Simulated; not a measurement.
Values are calculated unless marked as measured or tabulated.
Q: All-electron atom: Po in [Xe] 4f14 5d8 6s2 6p6 (not the ground configuration). Code: a radial shooting solver on a logarithmic mesh with Libxc functionals. Model: scalar-relativistic Kohn-Sham, PBE, spin-unpolarised, spherical densities, finite nucleus; Fermi nuclear charge, rms radius 5.5628 fm. Some entries of the table are withheld. Estimate them.

| orbital | occ. | eigenvalue (eV) | <r^2> (bohr^2) | r(max) (bohr) |
|---|---|---|---|---|
| 1s | 2 | -93223.56 | (1) | 0.009481 |
| 2s | 2 | -16838.00 | 0.005075 | 0.05526 |
| 2p | 6 | -14371.09 | 0.004359 | 0.04622 |
| 3s | 2 | -4096.653 | 0.03258 | 0.1559 |
| 3p | 6 | (2) | 0.03395 | 0.1565 |
| 3d | 10 | -2697.496 | 0.02814 | 0.1275 |
| 4s | 2 | -962.5137 | 0.1545 | 0.3496 |
| 4p | 6 | -732.1699 | 0.1775 | 0.3696 |
| 4d | 10 | -471.7835 | 0.1977 | 0.3748 |
| 4f | 14 | -185.9181 | 0.2183 | 0.3345 |
| 5s | 2 | -183.3388 | 0.7249 | 0.7517 |
| 5p | 6 | -116.9948 | (3) | 0.8359 |
| 5d | 8 | -42.1607 | 1.471 | 0.9822 |
| 6s | 2 | -20.6275 | (4) | 1.722 |
| 6p | 6 | -7.5671 | 7.459 | 2.140 |

A: 
(1) 1s <r^2> (bohr^2): 0.0003356
(2) 3p eigenvalue (eV): -3393.928
(3) 5p <r^2> (bohr^2): 0.9326
(4) 6s <r^2> (bohr^2): 4.239

The calculation behind this took 0.16 s (wall time) on one thread of Intel Xeon Platinum 8375C. The host was shared, so the time is rough.
